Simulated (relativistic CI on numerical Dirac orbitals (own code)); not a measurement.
# Inner-shell lines of Bh⁹⁴⁺

Calculated at this level of theory: Dirac-Coulomb-Breit CI, orbitals from a KLI potential per configuration, QED by a radiative potential, unscaled Slater integrals (own radial code, finite nucleus).

CI space (outside the closed core 1s2 2s2): 2p6 3s2 3p, 2p5 3s2 3p 3d, 2p5 3s2 3p 4s, 2p5 3s2 3p 4d, 2p5 3s 3p2 4s, 2p6 3s 3p2. Levels of other configurations are missing.

The table holds the strongest lines. The upper levels have an inner-shell vacancy. Auger decay, open to those above the ionisation limit, is not computed, and radiative decays to configurations outside the model are missing too. Absolute energies can be off by a few tenths of a per cent, so close lines can change order. LS names give the leading component, which can be well under half, for lower levels too. Brackets number the levels in order of energy.

| E (eV) | Upper | Lower | A (s⁻¹) | gA (s⁻¹) |
| --- | --- | --- | --- | --- |
| 19647.5 | 2p5 3s2 3p 3d 4D_3/2 [13] | 2p6 3s2 3p 2P°_1/2 [1] | 8.04e+14 | 3.21e+15 |
| 19693.1 | 2p5 3s2 3p 3d 4D_5/2 [31] | 2p6 3s2 3p 2P°_3/2 [3] | 5.80e+14 | 3.48e+15 |
| 19695.6 | 2p5 3s2 3p 3d 2D_3/2 [32] | 2p6 3s2 3p 2P°_3/2 [3] | 7.02e+14 | 2.81e+15 |
| 20149.8 | 2p5 3s2 3p 3d 2P_3/2 [43] | 2p6 3s2 3p 2P°_3/2 [3] | 4.90e+14 | 1.96e+15 |
| 20170.8 | 2p5 3s2 3p 3d 2P_1/2 [45] | 2p6 3s2 3p 2P°_3/2 [3] | 1.19e+15 | 2.38e+15 |
| 20183.0 | 2p5 3s2 3p 3d 2D_5/2 [47] | 2p6 3s2 3p 2P°_3/2 [3] | 4.19e+15 | 2.51e+16 |
| 20187.9 | 2p5 3s2 3p 3d 2P_1/2 [24] | 2p6 3s2 3p 2P°_1/2 [1] | 1.27e+16 | 2.54e+16 |
| 20195.0 | 2p5 3s2 3p 3d 2D_3/2 [25] | 2p6 3s2 3p 2P°_1/2 [1] | 1.25e+16 | 5.02e+16 |
| 20212.2 | 2p5 3s2 3p 3d 2D_5/2 [49] | 2p6 3s2 3p 2P°_3/2 [3] | 7.04e+15 | 4.23e+16 |
| 20218.3 | 2p5 3s2 3p 3d 2P_3/2 [50] | 2p6 3s2 3p 2P°_3/2 [3] | 1.21e+16 | 4.82e+16 |
| 20223.3 | 2p5 3s2 3p 3d 2S_1/2 [51] | 2p6 3s2 3p 2P°_3/2 [3] | 1.15e+16 | 2.31e+16 |
| 20270.0 | 2p5 3s2 3p 3d 2D_5/2 [52] | 2p6 3s2 3p 2P°_3/2 [3] | 1.16e+15 | 6.95e+15 |
| 24975.6 | 2p5 3s 3p2 4s 2F°_7/2 [90] | 2p6 3s 3p2 2D_5/2 [5] | 3.30e+14 | 2.64e+15 |
| 24977.5 | 2p5 3s 3p2 4s 4D°_5/2 [85] | 2p6 3s 3p2 4P_3/2 [4] | 3.24e+14 | 1.94e+15 |
| 26389.5 | 2p5 3s2 3p 4d 2P_1/2 [74] | 2p6 3s2 3p 2P°_1/2 [1] | 4.23e+15 | 8.46e+15 |
| 26391.1 | 2p5 3s2 3p 4d 2D_3/2 [75] | 2p6 3s2 3p 2P°_1/2 [1] | 4.19e+15 | 1.68e+16 |
| 26408.7 | 2p5 3s2 3p 4d 2D_5/2 [135] | 2p6 3s2 3p 2P°_3/2 [3] | 1.70e+15 | 1.02e+16 |
| 26414.2 | 2p5 3s2 3p 4d 2P_3/2 [136] | 2p6 3s2 3p 2P°_3/2 [3] | 2.52e+15 | 1.01e+16 |
| 26422.1 | 2p5 3s2 3p 4d 2P_1/2 [140] | 2p6 3s2 3p 2P°_3/2 [3] | 3.79e+15 | 7.57e+15 |
| 26428.6 | 2p5 3s2 3p 4d 2P_3/2 [141] | 2p6 3s2 3p 2P°_3/2 [3] | 1.67e+15 | 6.66e+15 |
| 26428.7 | 2p5 3s2 3p 4d 2D_5/2 [142] | 2p6 3s2 3p 2P°_3/2 [3] | 1.80e+15 | 1.08e+16 |
| 26519.2 | 2p5 3s2 3p 4d 2D_5/2 [143] | 2p6 3s2 3p 2P°_3/2 [3] | 7.06e+14 | 4.23e+15 |
| 28160.7 | 2p5 3s2 3p 3d 2D_3/2 [110] | 2p6 3s2 3p 2P°_1/2 [1] | 7.07e+15 | 2.83e+16 |
| 28183.6 | 2p5 3s2 3p 3d 4D_3/2 [164] | 2p6 3s2 3p 2P°_3/2 [3] | 8.60e+14 | 3.44e+15 |
| 28197.0 | 2p5 3s2 3p 3d 2P_1/2 [111] | 2p6 3s2 3p 2P°_1/2 [1] | 8.94e+15 | 1.79e+16 |
| 28204.5 | 2p5 3s2 3p 3d 2P_3/2 [167] | 2p6 3s2 3p 2P°_3/2 [3] | 8.12e+15 | 3.25e+16 |
| 28212.9 | 2p5 3s2 3p 3d 2D_5/2 [168] | 2p6 3s2 3p 2P°_3/2 [3] | 8.68e+15 | 5.21e+16 |
| 28214.4 | 2p5 3s2 3p 3d 4P_1/2 [169] | 2p6 3s2 3p 2P°_3/2 [3] | 8.94e+15 | 1.79e+16 |
| 28254.4 | 2p5 3s2 3p 3d 2D_3/2 [112] | 2p6 3s2 3p 2P°_1/2 [1] | 1.82e+15 | 7.29e+15 |
| 34657.9 | 2p5 3s2 3p 4d 2D_3/2 [185] | 2p6 3s2 3p 2P°_1/2 [1] | 2.07e+15 | 8.29e+15 |
| 34663.9 | 2p5 3s2 3p 4d 2P_1/2 [186] | 2p6 3s2 3p 2P°_1/2 [1] | 3.47e+15 | 6.93e+15 |
| 34709.1 | 2p5 3s2 3p 4d 2P_3/2 [215] | 2p6 3s2 3p 2P°_3/2 [3] | 2.99e+15 | 1.20e+16 |
| 34713.9 | 2p5 3s2 3p 4d 2D_5/2 [216] | 2p6 3s2 3p 2P°_3/2 [3] | 3.30e+15 | 1.98e+16 |
| 34716.7 | 2p5 3s2 3p 4d 4P_1/2 [217] | 2p6 3s2 3p 2P°_3/2 [3] | 3.12e+15 | 6.25e+15 |
| 34763.4 | 2p5 3s2 3p 4d 2D_3/2 [187] | 2p6 3s2 3p 2P°_1/2 [1] | 1.38e+15 | 5.51e+15 |

The run behind this took 0.36 s (wall time) on one thread (processor not recorded).
